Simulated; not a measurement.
C2H8GeSi (`C[CH]1[SiH2][GeH2]1`), relaxed with RKS PBE-D4/def2-SVP from a rough embedded geometry. The force threshold is 0.03 eV/Å; the program also tests the step.

The species carries charge 0 and has multiplicity 1.

Start:

```xyz
12

C    -0.837   -0.471    1.114
C    -0.424   -0.355   -0.297
Si   -0.070    1.353   -0.758
Ge    1.503   -0.383   -0.587
H    -0.781   -1.594    1.435
H    -1.947   -0.208    1.236
H    -0.253    0.097    1.816
H    -0.985   -0.954   -1.098
H    -0.020    2.373    0.306
H    -0.297    1.709   -2.207
H     2.214   -0.438    0.863
H     1.898   -1.130   -1.822
```

| step | energy (eV) | largest force (eV/Å) | largest move (Å) |
| --- | --- | --- | --- |
| 1 | -66571.6270 | 3.499 | 0.000 |
| 2 | -66572.1904 | 1.068 | 0.195 |
| 3 | -66572.2556 | 0.249 | 0.066 |
| 4 (rejected) | -66572.2498 | 0.240 | 0.157 |
| 5 | -66572.2631 | 0.081 | 0.075 |
| 6 | -66572.2645 | 0.053 | 0.033 |
| 7 | -66572.2657 | 0.057 | 0.035 |
| 8 | -66572.2660 | 0.027 | 0.017 |

End:

```xyz
12

C    -0.967   -0.571    1.171
C    -0.428   -0.341   -0.235
Si    0.060    1.407   -0.859
Ge    1.566   -0.347   -0.601
H    -0.908   -1.640    1.464
H    -2.030   -0.257    1.257
H    -0.399    0.006    1.930
H    -0.959   -0.925   -1.015
H     0.039    2.496    0.174
H    -0.456    1.855   -2.196
H     2.445   -0.426    0.668
H     2.037   -1.256   -1.757
```

Run time 7.5 s (4 threads of an Intel Xeon 6975P-C on a shared host); peak host memory 0.19 GiB.
